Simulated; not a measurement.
Reading a saddle point

A first-order saddle point of SiN2H4F2, closed shell, PBE0-D4/def2-TZVP, with one imaginary mode of 1301i cm⁻¹:

Si1  (-0.327, -0.093, 0.710)
N2  (1.024, 0.035, -0.523)
N3  (-1.345, 0.137, -0.525)
H4  (-0.018, 0.171, -1.130)
F5  (-0.040, 0.978, 1.849)
F6  (-0.144, -1.473, 1.479)
H7  (1.631, 0.845, -0.493)
H8  (1.561, -0.795, -0.740)
H9  (-2.341, 0.195, -0.628)
(Å)

Computed with an electronic-structure code (basis: def2-TZVPP and def2-QZVPP); correlated methods freeze the cores. Extrapolation: Hartree–Fock as exp(−7.88 √X), correlation as X^−2.97.

Task: Which contacts change along the imaginary mode, and what lies on either side? (A judgement: the text doesn't fix the answer.)

Result: By the calculation: The step is SiN₂H₄F₂ ([NH2][Si]([NH2])([F])[F]) → SiNHF₂ ([NH][Si]([F])[F]) + NH₃ (still joined by a long Si–N bond), with the molecules in contact on both sides. Shortening one way: N2–H4; lengthening the same way: Si1–N2, N3–H4.
```
  pair  one side (Å)  saddle (Å)  other side (Å)
 N2–H4          3.05        1.21            1.02
Si1–N2          1.68        1.83            1.90
 N3–H4          1.01        1.46            2.39
```

Task: Which side is lower, and how far does the saddle lie above each? (Judge from chemistry; the value comes from the calculation.)

Result: By the calculation: The side with Si1–N2, N3–H4 short is lower by 191.6 kJ/mol; the saddle lies 234.7 kJ/mol above it and 43.1 kJ/mol above the other (CCSD(T) at an estimated basis limit (MP2 extrapolated from triple and quadruple zeta, plus CCSD(T) − MP2 in triple zeta); electronic energies).

The T1 diagnostic stays at or below 0.013.

Labels in which every atom is bracketed show which atoms are joined, not bond orders.

For scale, one of the runs: CCSD(T)/def2-TZVPP, 222 basis functions, launched by `dft run in.yaml --threads 4 --pin off --events-out ev --progress --plain --max-ram 9574MiB`. Hardware: 4 CPU threads of an Arm Neoverse V2, shared host. Wall time 110 s; peak host memory 3.7 GiB.
